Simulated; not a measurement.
Kr4+, 32 electrons, occupied as [Ar] 3d10 4s1.5 4p2 5p0.5 (fractional occupations, a model configuration).

Calculated with a radial shooting solver on a logarithmic mesh with Libxc functionals: scalar-relativistic Kohn-Sham, XLYP, spin-polarised, spherical densities, finite nucleus; open shells are filled with parallel spins first; Fermi nuclear charge, rms radius 4.1884 fm.

Energy parts (eV):
part                       energy
total                  -75799.723
kinetic                 77541.886
electron-nucleus      -180880.780
Hartree                 30137.373
exchange-correlation    -2598.203

Orbitals (lengths in bohr, moments of r in powers of bohr; r(90%) holds 90 % of the orbital's charge):
orbital,occ.,eigenvalue (eV),<1/r>,<r^2>,r(90%)
1s up,1,-14226.64,36.77,0.002318,0.0742
1s down,1,-14226.33,36.77,0.002318,0.0742
2s up,1,-1927.066,8.165,0.03970,0.284
2s down,1,-1926.883,8.165,0.03970,0.284
2p up,3,-1711.444,7.987,0.03135,0.261
2p down,3,-1711.167,7.987,0.03135,0.261
3s up,1,-324.9785,2.703,0.3227,0.788
3s down,1,-324.5637,2.704,0.3222,0.787
3p up,3,-256.2774,2.551,0.3407,0.823
3p down,3,-255.8145,2.553,0.3398,0.821
3d up,5,-142.4605,2.281,0.3746,0.903
3d down,5,-141.9055,2.286,0.3706,0.898
4s up,1,-77.4700,0.9482,2.246,2.04
4s down,0.5,-74.3526,0.9478,2.274,2.06
4p up,2,-60.6472,0.8435,2.787,2.29
4p down,0,-57.6746,0.8336,2.881,2.34
5p up,0.5,-25.7731,0.3925,12.93,4.81

The highest occupied level is 5p up at -25.773 eV. The configuration is held as typed, so some empty levels lie below it. The density falls to 0.001 e/bohr^3 at r = 3.84 bohr. Spin moment in Bohr magnetons: 3.

Time and hardware: the run behind this took 0.16 s (wall time) on one thread (processor not recorded).
